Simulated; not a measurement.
The numbers below are computed, except where a source is named.
Q: Ionisation of the plutonium ion Pu+, [Rn] 5f6 7s1, to Pu2+, [Rn] 5f6, under several functionals. Non-relativistic Kohn-Sham, spin-polarised, spherical densities, point nucleus; open shells are filled with parallel spins first (spin-orbit coupling, left out, can overturn this in heavy ions); a radial shooting solver on a logarithmic mesh with Libxc functionals. The NIST Atomic Spectra Database gives 11.5 eV (semi-empirical). Rank these functionals by the error of their Delta-SCF ionisation energy: revTPSS; MS2 meta-GGA; exchange-only LDA; OLYP; LDA (Slater exchange, VWN5 correlation); r2SCAN; exchange-only PBE.

A: From best to worst: LDA (Slater exchange, VWN5 correlation) 10.348 eV (-1.152); MS2 meta-GGA 10.087 eV (-1.413); r2SCAN 9.948 eV (-1.552); OLYP 9.928 eV (-1.572); exchange-only PBE 9.925 eV (-1.575); revTPSS 9.841 eV (-1.659); exchange-only LDA 9.738 eV (-1.762). Relativity is left out here, which matters for elements this heavy. Open shells are spherical and high-spin; term and fine-structure splittings are not resolved.

Run times: 14 timed runs behind this took 0.39 to 0.58 s of wall time each (median 0.43 s), on one thread (processor not recorded).
